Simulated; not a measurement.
All-electron atom: Er+ in [Kr] 4d10 4f12 5s1.5 5p6 6s1.5 (fractional occupations, a model configuration). Calculated with a radial shooting solver on a logarithmic mesh with Libxc functionals: Dirac Kohn-Sham, PBEsol, spin-unpolarised, spherical densities, point nucleus; open shells are shared between the two j in proportion to 2j + 1.

Normalised radial functions P(r) = r R(r) (large component), r in bohr:

r,4d5/2,4f7/2
0.001354,0.0000,0.0000
0.002154,0.0001,0.0000
0.003398,0.0003,0.0000
0.005361,0.0010,0.0000
0.008527,0.0036,0.0000
0.01345,0.0123,0.0001
0.02123,0.0402,0.0007
0.03349,0.1189,0.0033
0.05326,0.3082,0.0157
0.08403,0.6200,0.0625
0.1326,0.8327,0.2043
0.2109,0.3736,0.5205
0.3327,-0.8106,0.9294
0.5249,-1.4484,1.1168
0.8281,-0.8839,0.9078
1.317,-0.2109,0.5278
2.078,-0.0167,0.2296
3.279,-0.0003,0.0717
5.214,0.0000,0.0129
8.227,0.0000,0.0009

4d5/2: eigenvalue -171.45 eV, 1 radial node at r = 0.247 bohr, <r> = 0.589 bohr, 90 % of the charge inside 0.886 bohr. 4f7/2: eigenvalue -12.314 eV, 0 radial nodes, <r> = 0.820 bohr, 90 % of the charge inside 1.44 bohr.

The run behind this needed 0.17 s on one thread (processor not recorded).
